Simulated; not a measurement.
Consider the redistribution: `COB(N)O[SiH3]` + `OB(O)[SiH3]` → `COB(N)[SiH3]` + `OB(O)O[SiH3]`.

Program: an electronic-structure code. Geometries: PBE0-D4/def2-TZVP. ΔE: electronic, gas phase. CCSD(T)/CBS is the MP2 limit (def2-TZVPP, def2-QZVPP) plus CCSD(T) − MP2 in def2-TZVPP, frozen cores. Functionals use def2-TZVPP. One conformer a species, not always the lowest.

`COB(N)O[SiH3]`:

Z-matrix (Å, degrees):
```
C
O 1 1.409
H 1 1.094 2 111.5
H 1 1.094 2 111.6 3 -121.3
H 1 1.090 2 107.6 3 119.3
B 2 1.366 1 120.5 3 61.6
O 6 1.378 2 119.4 1 0.3
N 6 1.409 2 118.0 1 -179.6
Si 7 1.634 6 136.9 2 -177.3
H 8 1.003 6 121.3 2 -0.5
H 8 1.003 6 123.8 2 -178.7
H 9 1.484 7 108.9 6 -129.7
H 9 1.491 7 111.1 6 -9.7
H 9 1.485 7 109.6 6 110.5
```

`OB(O)[SiH3]`:

```xyz
9

O    -1.295   -1.099    0.316
B    -0.235   -0.255    0.468
O     0.339    0.041    1.669
Si    0.555    0.623   -1.186
H    -1.635   -1.495    1.125
H    -0.047   -0.387    2.439
H    -0.198    0.264   -2.417
H     0.544    2.106   -1.046
H     1.973    0.201   -1.368
```

`COB(N)[SiH3]`:

Cartesian coordinates in Å:
```
C -1.342 0.887 1.187
O -0.704 -0.361 1.096
B 0.205 -0.676 0.127
N 0.756 -1.964 0.169
Si 0.802 0.593 -1.351
H -1.019 1.577 0.399
H -1.119 1.339 2.156
H -2.423 0.750 1.106
H 1.432 -2.293 -0.496
H 0.501 -2.635 0.875
H 1.439 1.833 -0.820
H -0.329 1.032 -2.219
H 1.802 -0.080 -2.229
```

`OB(O)O[SiH3]`:

Cartesian coordinates in Å:
```
O -0.755 0.559 -1.417
B -0.983 0.330 -0.091
O -2.212 0.597 0.441
O 0.025 -0.163 0.686
Si 1.579 -0.562 0.288
H -1.527 0.904 -1.869
H -2.251 0.397 1.379
H 1.598 -1.638 -0.734
H 2.311 0.625 -0.219
H 2.216 -1.047 1.536
```

(1) Is it downhill or uphill in electronic energy at CCSD(T)/CBS, and by how much? (An estimate is asked.)

(2) What do these levels give: PBE-D4, ωB97X-V, MP2/def2-TZVPP, CCSD/def2-TZVPP, HF/CBS(def2), CCSD/CBS(def2)? (An estimate is asked.)

Largest T1 diagnostic among the species: 0.014.

Answers

(1) Computed: Downhill: ΔE = -0.27 eV.

(2) Computed: PBE-D4 -0.29, ωB97X-V -0.27, MP2/def2-TZVPP -0.28, CCSD/def2-TZVPP -0.27, HF/CBS(def2) -0.23, CCSD/CBS(def2) -0.26 eV.

In def2-TZVPP, CCSD(T) changes the Hartree–Fock value by −0.04 eV (the triples alone add −0.01 eV) and MP2 changes it by −0.05 eV.

Wall times of runs on species here (9 to 14 atoms): PBE-D4/def2-TZVPP single point (4 runs), 1.8 to 5.5 s each on 2 to 4 threads, plus one NVIDIA H100 GPU for one of the runs; wB97X-V/def2-TZVPP single point (4 runs), 4.4 to 8.5 s each on 2 to 4 threads, plus one NVIDIA H100 GPU for one of the runs; PBE0-D4/def2-TZVP relaxation (4 runs), 20 to 58 s each on 2 to 4 threads, plus one NVIDIA H100 GPU for one of the runs; PBE0-D4/def2-TZVP vibrational analysis (2 runs), 1.8 to 1.9 min each on 2 to 4 threads. They ran on various AMD EPYC, Arm Neoverse and Intel Xeon processors. The hosts and some GPUs were shared, so the times are rough. The program was a development build.
